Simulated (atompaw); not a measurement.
## Cutoff test, Fm, PAW (atompaw)

```
Element                 : Fm
Generator               : atompaw 4.2.0.5
Type                    : PAW
Functional              : PBE
Relativity              : scalar-relativistic
Frozen core             : [Xe] 4f14 5d10
Valence charge          : 22
Reference configuration : 5f12 6s2 6p6 6d0 7s1.75 7p0 (charge +0.25)
Partial waves           : 6s (bound): rc 1.90 bohr; 7s (bound): rc 1.95 bohr; 6p (bound): rc 2.55 bohr; 7p (bound, empty): rc 3.00 bohr; 6d (bound, empty): rc 3.00 bohr; 6d channel at 2.7 Ry: rc 3.00 bohr; 5f (bound): rc 1.45 bohr; 5f channel at -0.1 Ry: rc 1.45 bohr
Local potential         : troulliermartins scheme with l = 4 at 0 Ry, radius 2.65 bohr
Core correction         : smooth core density matched at 1.95 bohr
Augmentation charge     : gaussian compensation charge, radius 2.35 bohr; PAW radius 3.00 bohr; waves and projectors: custom polynom gramschmidtortho
```

The pseudo-atom Hamiltonian at the reference potential is diagonalised in spherical Bessel functions j_l(qr) that vanish at 20 bohr, with q² up to the cutoff. All-electron valence levels (Ry): 6s -4.5323, 7s -0.3932, 6p -1.9474, 7p -0.1333, 6d -0.1314, 5f -0.4821.

Question: How do the lowest levels (Ry) of each channel move with the cutoff, and are there ghosts?

Answer:

| cutoff (Ry) | s #1 | s #2 | p #1 | p #2 | d #1 | f #1 | Σ f·Δε (mRy) |
| --- | --- | --- | --- | --- | --- | --- | --- |
| 8 | -4.4749 | -0.3847 | -1.9149 | -0.1331 | -0.1300 | 0.0613 | 6844.6 |
| 12 | -4.5292 | -0.3928 | -1.9464 | -0.1332 | -0.1312 | 0.0613 | 6533.2 |
| 21 | -4.5319 | -0.3931 | -1.9473 | -0.1333 | -0.1314 | 0.0612 | 6520.6 |
| 30 | -4.5323 | -0.3932 | -1.9474 | -0.1333 | -0.1314 | 0.0009 | 5796.0 |
| 40 | -4.5323 | -0.3932 | -1.9474 | -0.1333 | -0.1314 | -0.3638 | 1419.5 |
| 50 | -4.5323 | -0.3932 | -1.9474 | -0.1333 | -0.1314 | -0.4666 | 185.6 |
| 70 | -4.5323 | -0.3932 | -1.9474 | -0.1333 | -0.1314 | -0.4760 | 72.8 |
| 90 | -4.5323 | -0.3932 | -1.9474 | -0.1333 | -0.1314 | -0.4806 | 17.2 |
| 110 | -4.5323 | -0.3932 | -1.9474 | -0.1333 | -0.1314 | -0.4816 | 5.9 |
| 160 | -4.5323 | -0.3932 | -1.9474 | -0.1333 | -0.1314 | -0.4820 | 0.8 |
| 200 | -4.5323 | -0.3932 | -1.9474 | -0.1333 | -0.1314 | -0.4820 | 0.4 |
| 400 | -4.5323 | -0.3932 | -1.9474 | -0.1333 | -0.1314 | -0.4821 | 0.0 |

Result: no extra level below or beside the all-electron valence levels (s, p, d, f tested); 10 mRy is reached at 100 Ry and 1 mRy at 160 Ry.

Run time: the atompaw run behind this took 23 s of wall time on one thread of AMD EPYC 7R43. Launch command: `atompaw < Fm.input > Fm.log`. The machine was shared with other jobs, which can slow a run.
